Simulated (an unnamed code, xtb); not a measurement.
# Relaxing a trial structure of C2H4CuFSi

The starting geometry of this gas-phase singlet has its atoms placed at random.

```yaml
atoms:
  - { symbol: C, position_ang: [-1.7010, 0.0743, -1.1669] }
  - { symbol: C, position_ang: [0.7482, -0.9879, -1.9119] }
  - { symbol: Cu, position_ang: [-0.3510, 0.0113, 0.0461] }
  - { symbol: F, position_ang: [1.4567, 1.0037, 0.3076] }
  - { symbol: Si, position_ang: [1.4998, -1.5660, 0.1326] }
  - { symbol: H, position_ang: [0.6236, -1.0610, 1.5761] }
  - { symbol: H, position_ang: [-0.7358, -0.4436, 1.6646] }
  - { symbol: H, position_ang: [2.2661, 0.0100, 0.4681] }
  - { symbol: H, position_ang: [-1.7432, -0.9328, 0.0275] }
```

**Question.** One run relaxed it with r2SCAN-D4/def2-SVP. What is a likely outcome?

**Answer.** It ends as a structure with H6 bridging H7 and Cu3, H7 bridging Cu3 and H6, given below by its coordinates. Distances that change by over a tenth: C1–Cu3 (1.82 → 2.02 Å), Si5–H8 (1.78 → 2.55 Å), H6–H7 (1.50 → 0.86 Å). Contacts that open: Cu3–F4 (2.08 → 2.57 Å), Cu3–H9 (1.68 → 3.04 Å), Si5–H6 (1.76 → 3.62 Å). Contacts that close: C1–C2 (2.77 → 1.30 Å), C1–H9 (1.56 → 1.09 Å), C2–Cu3 (2.46 → 1.95 Å), C2–Si5 (2.25 → 1.79 Å), Cu3–H6 (2.11 → 1.60 Å), F4–H8 (1.29 → 0.95 Å).

The energy falls by 12.08 eV over 24 steps:

| step | E − E(last) (eV) |
| --- | --- |
| 1 | 12.084 |
| 4 | 6.871 |
| 6 | 2.434 |
| 9 | 1.097 |
| 11 | 0.562 |
| 14 | 0.088 |
| 16 | 0.014 |
| 19 | 0.001 |
| 21 | 0.000 |
| 24 | 0.000 |

Final geometry (Å):

```json
{"atom": "C", "x (Å)": "-1.2548", "y (Å)": "-0.7609", "z (Å)": "-0.9481"}
{"atom": "C", "x (Å)": "-0.0732", "y (Å)": "-1.1993", "z (Å)": "-1.2811"}
{"atom": "Cu", "x (Å)": "0.0663", "y (Å)": "-0.5932", "z (Å)": "0.5659"}
{"atom": "F", "x (Å)": "1.8448", "y (Å)": "1.2622", "z (Å)": "0.5718"}
{"atom": "Si", "x (Å)": "1.6553", "y (Å)": "-1.6201", "z (Å)": "-1.0588"}
{"atom": "H", "x (Å)": "0.4182", "y (Å)": "-0.4273", "z (Å)": "2.1217"}
{"atom": "H", "x (Å)": "-0.4045", "y (Å)": "-0.1954", "z (Å)": "2.0589"}
{"atom": "H", "x (Å)": "2.0491", "y (Å)": "0.3364", "z (Å)": "0.5337"}
{"atom": "H", "x (Å)": "-2.2379", "y (Å)": "-0.6944", "z (Å)": "-1.4203"}
```

From the same start GFN2-xTB ends elsewhere, differing in C1–Cu3 (4.93 against 2.02 Å here), C2–Cu3 (4.21 against 1.95 Å here), Cu3–F4 (2.00 against 2.57 Å here), Cu3–Si5 (3.62 against 2.49 Å here), Cu3–H6 (4.24 against 1.60 Å here), F4–Si5 (1.65 against 3.32 Å here).

From so rough a start the end depends on the optimiser's path, so another program may land elsewhere. No frequencies were run, so the end isn't proven a minimum. Run with the unnamed code, 65 s on 2 threads of Intel(R) Xeon(R) 6975P-C (Granite Rapids), on a shared host.
